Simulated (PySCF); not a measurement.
CH$_{4}$BFS, singlet, at a GFN2-xTB geometry; CASSCF(2,3)/6-31G in PySCF.

Starting point, a job that works:

PySCF was given this input:
```python
from pyscf import gto, scf, mcscf
import numpy

mol = gto.M(
    atom='''
B     0.43233475    0.08762818    0.95583833
F    -0.14142735    0.16729520    2.13981846
H     1.60247185    0.11378071    0.90312640
S    -0.58085551   -0.05510270   -0.48960890
C     0.67953361   -0.12588626   -1.81422942
H     1.25397043    0.79403950   -1.81718580
H     0.14381113   -0.23408010   -2.75072429
H     1.32740568   -0.98057718   -1.65365512
''',
    basis='6-31g',
    verbose=4,
)

mf = scf.RHF(mol)
mf.kernel()
mc = mcscf.CASSCF(mf, 3, 2)
mc.fix_spin_(ss=0.0)
mc.kernel()
occ = numpy.linalg.eigvalsh(mc.fcisolver.make_rdm1(mc.ci, mc.ncas, mc.nelecas))[::-1]
ss = mc.fcisolver.spin_square(mc.ci, mc.ncas, mc.nelecas)[0]
print('natural occupations', occ.round(4), ' <S^2>', round(ss, 4))
```

It converges to -561.82078 Eh.

Edit:
```diff
 mf.kernel()
-mc = mcscf.CASSCF(mf, 3, 2)
+mc = mcscf.CASSCF(mf, 2, 3)
 mc.fix_spin_(ss=0.0)
```

### Question
What happens when this is run?

### Answer
The numbers of orbitals and electrons are swapped; PySCF takes orbitals first. The run stops with an error: `AssertionError`.

Edit:
```diff
 mc.fix_spin_(ss=0.0)
+mc.max_cycle_macro = 1
 mc.kernel()
```

### Question
What does the program do after this edit?

### Answer
max_cycle_macro is too small. The run doesn't converge: `1-step CASSCF not converged,   1 macro ( 21 JK   4 micro) steps`.
